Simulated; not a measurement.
Li2+, configuration 2p1 (not the ground configuration).

Calculated with a radial shooting solver on a logarithmic mesh with Libxc functionals: Dirac Kohn-Sham, LDA (Slater exchange, Perdew-Wang correlation), spin-unpolarised, spherical densities, point nucleus; open shells fill j = l - 1/2 first.

Energy parts (Ry):
| part | energy |
|---|---|
| total | -2.15677 |
| kinetic | 2.11690 |
| electron-nucleus | -4.36510 |
| Hartree | 0.52738 |
| exchange-correlation | -0.43597 |

Orbitals (lengths in bohr, moments of r in powers of bohr):
orbital	occ.	eigenvalue (Ry)	<r^4>	<r^2>
2p1/2	1	-1.76122	24.04	3.572
2p3/2	0	-1.76097	24.05	3.573

The highest occupied level is 2p1/2 at -23.963 eV. The density falls to 0.001 e/bohr^3 at r = 3.01 bohr. Summed over all electrons, <r^2> = 3.572 bohr^2, which gives a Langevin (diamagnetic) susceptibility term of -2.83 x 10^-6 cm^3/mol.

Cost: the calculation behind this took 0.02 s (wall time) on one thread (processor not recorded).
